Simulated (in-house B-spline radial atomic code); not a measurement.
Successive ionisation energies of actinium; each step leads to the configuration of the next row (after the last: [Kr] 4d10 4f6). NIST's values go from ground level to ground level; the uncertainty of those that are theory runs from under 0.1 % in few-electron ions to several per cent in heavy many-electron ones. Computed with a B-spline radial code for spherical atoms: non-relativistic Hartree-Fock, average of the configuration, point nuclei.

This level leaves out relativity, spin-orbit splitting included, which matters for heavy ions.

```
  ion           configuration  ionisation energy (eV)  tabulated value (eV)  computed minus tabulated (eV)  highest orbital  largest mean radius (bohr)
Ac26+  [Kr] 4d10 4f14 5s2 5p1                   733.5                   820                          -86.5               5p                     0.74563
Ac27+      [Kr] 4d10 4f14 5s2                   810.1                   920                         -109.9               5s                     0.72443
Ac28+      [Kr] 4d10 4f14 5s1                   843.4                   950                         -106.6               5s                      0.7192
Ac29+          [Kr] 4d10 4f14                  1108.4                  1030                           78.4               4f                     0.37657
Ac30+          [Kr] 4d10 4f13                  1168.2                  1100                           68.2               4f                     0.37492
Ac31+          [Kr] 4d10 4f12                  1229.1                  1170                           59.1               4f                     0.37326
Ac32+          [Kr] 4d10 4f11                  1291.0                  1240                           51.0               4f                     0.37158
Ac33+          [Kr] 4d10 4f10                  1354.1                  1310                           44.1               4f                     0.36989
Ac34+           [Kr] 4d10 4f9                  1418.2                  1380                           38.2               4f                     0.36819
Ac35+           [Kr] 4d10 4f8                  1483.3                  1460                           23.3               4f                     0.36649
Ac36+           [Kr] 4d10 4f7                  1549.5                  1530                           19.5               4f                     0.36477
```

Timing: 12 timed runs behind this took 0.07 to 0.11 s of wall time each (median 0.09 s), on one thread (processor not recorded).
